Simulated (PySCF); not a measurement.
Isomers of [C6H9N2O]+ (charge +1), one GFN2-xTB conformer each. Single-point energies are computed at PBE0/pcSseg-1 (PySCF, gas phase, no added dispersion term), electronic only.

| SMILES | GFN2-xTB relative energy (kJ/mol) |
| --- | --- |
| Cc1n(C=O)cc[n+]1C | 0.0 |
| COc1c[n+](C)ccn1 | 61.5 |

Conformers: `[CH3:1][c:2]1[n:3]([CH:4]=[O:5])[cH:6][cH:7][n+:8]1[CH3:9]` (charge +1) with C2–N3–C4–O5 0°; `[CH3:1][O:2][c:3]1[cH:4][n+:5]([CH3:6])[cH:7][cH:8][n:9]1` (charge +1) with C1–O2–C3–C4 180°.

Question: What does PBE0/pcSseg-1 give for the same structures?

Answer: 
```json
{"SMILES": "Cc1n(C=O)cc[n+]1C", "PBE0/pcSseg-1 E (Eh)": "-418.02435", "PBE0/pcSseg-1 (kJ/mol)": "0.0", "GFN2-xTB (kJ/mol)": "0.0", "point group": "Cs"}
{"SMILES": "COc1c[n+](C)ccn1", "PBE0/pcSseg-1 E (Eh)": "-417.99236", "PBE0/pcSseg-1 (kJ/mol)": "84.0", "GFN2-xTB (kJ/mol)": "61.5", "point group": "–"}
```

Both levels put the same isomer lowest. 

Question: Which frontier levels and rotational constants go with these structures?

Answer: 
```json
{"SMILES": "Cc1n(C=O)cc[n+]1C", "HOMO (eV, PBE0/pcSseg-1)": "-12.31", "LUMO (eV)": "-6.31", "A, B, C (MHz)": "3158, 1432, 997.1"}
{"SMILES": "COc1c[n+](C)ccn1", "HOMO (eV, PBE0/pcSseg-1)": "-12.04", "LUMO (eV)": "-7.08", "A, B, C (MHz)": "3923, 1166, 909.0"}
```

Of two timed runs behind this (PBE0/pcSseg-1 NMR shielding; inputs of 18 atoms), the shorter needed 32 s of wall time and the longer 1.7 min, on one thread of Arm Neoverse V1 (where recorded). Some hosts were shared with other jobs, which can slow a run.
